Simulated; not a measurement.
Reactions of FH3MoN2O, SMILES `[NH]=[Mo](=[NH])([OH])[F]`.

Computed with an electronic-structure code on PBE0-D4/def2-TZVP structures; ΔE is electronic, products minus reactants. CBS: MP2 limit from def2 TZ/QZ plus the TZ coupled-cluster correction, frozen cores. This one scheme is used for every species. DFT in def2-TZVPP. B3LYP here is the variant with VWN-RPA as its local correlation; programs differ in this. def2 core potentials past Kr. For Mo outer-core shells are correlated without core-valence functions, which leaves a few kJ/mol of doubt a bond. Each species was taken in one conformer, which may not be the lowest.

| reaction | CCSD(T)/CBS(def2) (eV) |
| --- | --- |
| `[NH]=[Mo](=[NH])([OH])[F]` + `B[Si](O)(F)F` → `[NH]=[Mo](=[NH])([F])[F]` + `B[Si](O)(O)F` | 0.18 |
| `[NH]=[Mo](=[NH])([OH])[F]` + `BCC(C)C` → `[CH3][Mo](=[NH])(=[NH])[F]` + `BCC(C)O` | ? |
| `[NH]=[Mo](=[NH])([OH])[F]` + NH₃ → `[NH]=[Mo](=[NH])([NH2])[OH]` + H–F | 0.54 |
| `[NH]=[Mo](=[NH])([OH])[F]` + HCl → `[NH]=[Mo](=[NH])([OH])[Cl]` + H–F | -0.24 |
| `[NH]=[Mo](=[NH])([OH])[F]` + CH₄ → `[CH3][Mo](=[NH])(=[NH])[F]` + H₂O | 0.91 |
| `[NH]=[Mo](=[NH])([OH])[F]` + HCl → `[NH]=[Mo](=[NH])([F])[Cl]` + H₂O | -0.50 |
| `[NH]=[Mo](=[NH])([OH])[F]` + H₂O → `[NH]=[Mo](=[NH])([OH])[OH]` + H–F | 0.31 |
| `[NH]=[Mo](=[NH])([OH])[F]` + NH₃ → `[NH]=[Mo](=[NH])([NH2])[F]` + H₂O | ? |
| `[NH]=[Mo](=[NH])([OH])[F]` + H–F → `[NH]=[Mo](=[NH])([F])[F]` + H₂O | ? |
| `[NH]=[Mo](=[NH])([OH])[F]` + CH₄ → `[CH3][Mo](=[NH])(=[NH])[OH]` + H–F | 1.24 |

(1) Fill in the missing values. (Estimate.)

Largest T1 diagnostic: 0.022, for `[NH]=[Mo](=[NH])([OH])[OH]`.

## Answers

(1) The program gave: `[NH]=[Mo](=[NH])([OH])[F]` + `BCC(C)C` → `[CH3][Mo](=[NH])(=[NH])[F]` + `BCC(C)O`: +1.20 eV; `[NH]=[Mo](=[NH])([OH])[F]` + NH₃ → `[NH]=[Mo](=[NH])([NH2])[F]` + H₂O: +0.17 eV; `[NH]=[Mo](=[NH])([OH])[F]` + H–F → `[NH]=[Mo](=[NH])([F])[F]` + H₂O: -0.26 eV.

Wall times of runs on species here (2 to 16 atoms): PBE0-D4/def2-TZVPP single point (18 runs), 0.15 to 3.7 s each; PBE0-D4/def2-TZVP relaxation (18 runs), 0.65 s to 2.7 min each; PBE0-D4/def2-TZVP vibrational analysis (17 runs), 0.8 s to 4.3 min each; CCSD(T)/def2-TZVPP single point (18 runs), 0.25 s to 16 min each. They ran on 2 to 4 threads of various AMD EPYC, Arm Neoverse and Intel Xeon processors (where recorded). Some hosts were shared, and the program was a development build.
